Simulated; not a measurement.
Gas-phase electronic energies from the program, PBE0-D4/def2-TZVP geometries. CBS: MP2 limit from def2 TZ/QZ plus the TZ coupled-cluster correction, frozen cores. Functionals use def2-TZVPP. Scalar relativity is left out up to krypton.

Reaction (formal exchange of groups at a C–Al bond): `C#[C][Al]([CH3])[F]` + `F[CH2][ZnH]` → `C[CH](F)[ZnH]` + `C#[C][AlH][F]`

**Question.** Is it downhill or uphill in electronic energy at CCSD(T)/CBS, and by how much? (An estimate is asked.)

**Answer.** The calculation gave: Uphill: ΔE = +0.42 eV.

**Question.** What do these levels give: r2SCAN-D4, ωB97M-V, B2PLYP, MP2/def2-TZVPP, SCS-MP2/def2-TZVPP, CCSD/def2-TZVPP, HF/def2-QZVPP, MP2/def2-QZVPP, SCS-MP2/def2-QZVPP, HF/CBS(def2), MP2/CBS(def2), CCSD/CBS(def2)? (An estimate is asked.)

**Answer.** Computed: r2SCAN-D4 0.44, ωB97M-V 0.44, B2PLYP 0.43, MP2/def2-TZVPP 0.43, SCS-MP2/def2-TZVPP 0.40, CCSD/def2-TZVPP 0.41, HF/def2-QZVPP 0.39, MP2/def2-QZVPP 0.43, SCS-MP2/def2-QZVPP 0.41, HF/CBS(def2) 0.39, MP2/CBS(def2) 0.44, CCSD/CBS(def2) 0.42 eV.

Largest T1 diagnostic among the species: 0.014.

Wall-clock times of runs on species here: PBE0-D4/def2-TZVP vibrational analysis (3 runs), 54 s to 2.6 min each. They ran on 2 threads of Intel Xeon Platinum 8175M (where recorded). Some shared hosts; development build.
